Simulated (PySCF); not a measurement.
## Ionisation energy of At²⁺ by level of theory

At²⁺ [Xe] 4f14 5d10 6s2 6p3 (4S) → At³⁺ [Xe] 4f14 5d10 6s2 6p2 (3P), as a difference of total energies. All numbers are calculated (PySCF 2.14, scalar relativity through the core potential, in def2-TZVPPD with the def2 core potential (60 electrons)). Correlated levels: valence: 5s2 5p6 5d10 frozen; valence and next inner shell: nothing frozen outside the core potential. The calculations carry no spin-orbit coupling.

| method | ionisation energy (eV) |
| --- | --- |
| UHF | 28.239 |
| PBE | 28.626 |
| PBE0 | 28.743 |
| r2SCAN | 28.888 |
| B3LYP | 28.675 |
| wB97X-V | 28.480 |
| r2SCAN0 | 28.953 |
| MP2 (valence) | 28.600 |
| SCS-MP2 (valence) | 28.489 |
| MP2 (valence and next inner shell) | 28.828 |
| SCS-MP2 (valence and next inner shell) | 28.648 |

Task: Estimate what CAM-B3LYP gives.

Result: 28.706 eV, closest to B3LYP among the rows shown.

Task: Estimate what LDA gives.

Result: 28.855 eV, closest to MP2 (valence and next inner shell) among the rows shown.

Spin-orbit coupling is strong in these open shells (close to jj coupling). The scalar numbers leave it out and a first-order estimate fails, so it can dominate the gap to the real levels.

Errors of the correlated levels include the incompleteness of this basis and the frozen core.

For comparison: 26.58 ± 0.05 eV (semi-empirical (NIST evaluation); NIST Atomic Spectra Database, ionization energies).
